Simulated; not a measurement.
RhCl tetraphenylporphyrin (C₄₄H₂₈ClN₄Rh). Charge 0, multiplicity 1. Geometry PBE-D4/def2-SVP.

Cartesian coordinates in Å:
```
C 3.580 5.676 3.931
C 3.141 5.907 2.618
C 2.495 4.888 1.902
C 2.279 3.627 2.492
C 2.721 3.402 3.811
C 3.368 4.422 4.526
C 1.590 2.543 1.726
C 0.192 2.462 1.821
C -0.621 3.357 2.615
C -1.922 2.956 2.463
C -1.908 1.814 1.575
N -0.613 1.540 1.179
C -3.057 1.109 1.181
C -4.376 1.573 1.712
C -5.127 2.537 1.010
C -6.363 2.976 1.507
C -6.863 2.456 2.711
C -6.121 1.495 3.417
C -4.884 1.055 2.921
C -3.052 0.005 0.315
C -4.241 -0.713 -0.091
C -3.832 -1.723 -0.921
C -2.392 -1.626 -1.023
N -1.937 -0.555 -0.278
C -1.596 -2.499 -1.782
C -2.284 -3.594 -2.534
C -2.495 -4.852 -1.936
C -3.140 -5.876 -2.645
C -3.582 -5.655 -3.960
C -3.375 -4.404 -4.562
C -2.730 -3.379 -3.854
C -0.200 -2.408 -1.890
C 0.613 -3.307 -2.680
C 1.914 -2.906 -2.528
C 1.900 -1.759 -1.645
N 0.600 -1.459 -1.283
C 3.050 -1.066 -1.238
C 4.371 -1.542 -1.755
C 5.115 -2.502 -1.041
C 6.353 -2.946 -1.529
C 6.860 -2.436 -2.735
C 6.124 -1.480 -3.452
C 4.886 -1.035 -2.965
C 3.043 0.050 -0.386
C 4.232 0.764 0.025
C 3.823 1.774 0.854
C 2.383 1.681 0.953
N 1.924 0.635 0.175
H 4.087 6.475 4.492
H 3.304 6.888 2.146
H 2.149 5.064 0.872
H 2.553 2.417 4.273
H 3.709 4.235 5.556
H -0.229 4.189 3.210
H -2.825 3.388 2.906
H -4.731 2.942 0.066
H -6.940 3.730 0.949
H -7.833 2.800 3.101
H -6.508 1.085 4.362
H -4.298 0.303 3.469
H -5.258 -0.460 0.225
H -4.441 -2.477 -1.429
H -2.147 -5.020 -0.905
H -3.299 -6.855 -2.168
H -4.088 -6.458 -4.516
H -3.719 -4.223 -5.592
H -2.566 -2.396 -4.322
H 0.221 -4.139 -3.274
H 2.817 -3.338 -2.971
H 4.712 -2.899 -0.097
H 6.926 -3.696 -0.963
H 7.832 -2.785 -3.117
H 6.516 -1.076 -4.398
H 4.305 -0.285 -3.523
H 5.249 0.512 -0.293
H 4.433 2.529 1.362
Rh 0.003 -0.022 0.029
Cl 0.220 -1.410 1.827
```

In the def2 sets Rh takes a core potential, while STO-3G treats all electrons; there is no spin–orbit coupling. Single mean-field runs in def2-SVP are fitted with def2-universal-jkfit.

**Question.** Estimate the orbital energies around the gap (eV) with HF/STO-3G, PBE-D4/def2-SVP, r2SCAN-D4/def2-SVP, B97M-V/def2-SVP, r2SCAN0-D4/def2-SVP.

**Answer.** 
| orbital | HF/STO-3G | PBE-D4/def2-SVP | r2SCAN-D4/def2-SVP | B97M-V/def2-SVP | r2SCAN0-D4/def2-SVP |
| --- | --- | --- | --- | --- | --- |
| HOMO−9 | -7.60 | -6.28 | -6.51 | -6.49 | -7.47 |
| HOMO−8 | -7.54 | -6.22 | -6.46 | -6.49 | -7.47 |
| HOMO−7 | -7.54 | -6.08 | -6.34 | -6.44 | -7.41 |
| HOMO−6 | -7.48 | -5.93 | -6.30 | -6.34 | -7.37 |
| HOMO−5 | -7.37 | -5.90 | -6.19 | -6.22 | -7.32 |
| HOMO−4 | -7.37 | -5.90 | -6.19 | -6.22 | -7.32 |
| HOMO−3 | -6.99 | -5.12 | -5.28 | -5.39 | -6.54 |
| HOMO−2 | -6.99 | -5.08 | -5.24 | -5.39 | -6.54 |
| HOMO−1 | -4.61 | -4.92 | -5.22 | -5.24 | -5.89 |
| HOMO | -4.53 | -4.92 | -5.22 | -5.22 | -5.86 |
| LUMO | 2.75 | -3.57 | -3.58 | -3.47 | -2.69 |
| LUMO+1 | 2.75 | -2.89 | -2.93 | -2.90 | -2.46 |
| LUMO+2 | 5.62 | -2.89 | -2.93 | -2.90 | -2.46 |
| LUMO+3 | 5.73 | -1.66 | -1.60 | -1.53 | -0.80 |
| LUMO+4 | 6.89 | -1.30 | -1.20 | -1.13 | -0.37 |
| LUMO+5 | 6.94 | -1.27 | -1.17 | -1.09 | -0.33 |

Timing: 5 timed runs behind this (inputs of 78 atoms) took 16 to 25 s of wall time each (median 20 s), on one NVIDIA H100 GPU, with 4 threads of AMD EPYC 7R13. For example: r2SCAN0-D4/def2-SVP single point, 17 s; r2SCAN-D4/def2-SVP single point, 20 s; B97M-V/def2-SVP single point, 21 s; PBE-D4/def2-SVP single point, 25 s. Launch command: `dft run in.yaml --threads 4 --pin off --events-out ev --progress --plain --max-ram 66560MiB --backend cuda --devices 0, --max-vram 37GiB`. The times give a sense of scale, and aren't a controlled comparison. The hosts and some GPUs were shared with other jobs. The program was a development build.
